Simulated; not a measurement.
Reactions of CH₆O₃Si, SMILES `CO[SiH](O)O`.

Isolated molecules relaxed with PBE0-D4/def2-TZVP; ΔE leaves out vibrations. CBS: MP2 limit from def2 TZ/QZ plus the TZ coupled-cluster correction, frozen cores. This one scheme is used for every species. Functionals use def2-TZVPP. def2 core potentials past Kr. For Ga, Ge, I, Se outer-core shells are correlated without core-valence functions, which leaves a few kJ/mol of doubt a bond. Scalar relativity is left out up to krypton. Each species was taken in one conformer, which may not be the lowest.

```tsv
reaction	CCSD(T)/CBS(def2) (kJ/mol)
`CO[SiH](O)O` + `CCC#CCCCCC` → `CC[Si](O)(O)OC` + `CCC#CCCC`	-38
`CO[SiH](O)O` + `CS[SiH](O)S` → `CS[SiH](O)O` + `CO[SiH](O)S`	?
`CO[SiH](O)O` + `[SH][GaH2]` → `C[S][GaH2]` + `O[SiH](O)O`	?
`CO[SiH](O)O` + CH₄ → `CO[SiH](C)O` + H₂O	117
`CO[SiH](O)O` + `S[SiH2][GaH2]` → `CO[SiH](O)[GaH2]` + `O[SiH2]S`	36
`CO[SiH](O)O` + `[SiH3]OCI` → `CO[Si](O)(O)O[SiH3]` + `CI`	-227
`CO[SiH](O)O` + `[OH][GeH2][OH]` → `[OH][GeH2][O][SiH](O)O` + CH₃OH	?
`CO[SiH](O)O` + `OC1=C[Se]1` → `CO[Si](O)(O)O` + `C1=C[Se]1`	-182
`CO[SiH](O)O` + `O=CC[SiH](O)Cl` → `O[SiH](O)C[SiH](O)Cl` + `COC=O`	22
`CO[SiH](O)O` + `C[SiH2]B(F)S` → `C[SiH2][SiH](O)O` + `COB(F)S`	-12
```

Q: Fill in the missing values. (Estimate.)

A: Computed: `CO[SiH](O)O` + `CS[SiH](O)S` → `CS[SiH](O)O` + `CO[SiH](O)S`: +9.3 kJ/mol; `CO[SiH](O)O` + `[SH][GaH2]` → `C[S][GaH2]` + `O[SiH](O)O`: -40.6 kJ/mol; `CO[SiH](O)O` + `[OH][GeH2][OH]` → `[OH][GeH2][O][SiH](O)O` + CH₃OH: -26.7 kJ/mol.

Largest T1 diagnostic: 0.015, for `COC=O`.

Wall times of runs on species here (3 to 25 atoms): PBE0-D4/def2-TZVPP single point (31 runs), 0.2 to 13 s each on 2 to 4 threads, plus one NVIDIA H100 GPU for 9 of the runs; PBE0-D4/def2-TZVP vibrational analysis (16 runs), 0.8 s to 3.2 min each on 2 to 4 threads, plus one NVIDIA H100 GPU for one of the runs. They ran on various AMD EPYC, Arm Neoverse and Intel Xeon processors (where recorded). Some hosts and some GPUs were shared, and the program was a development build.
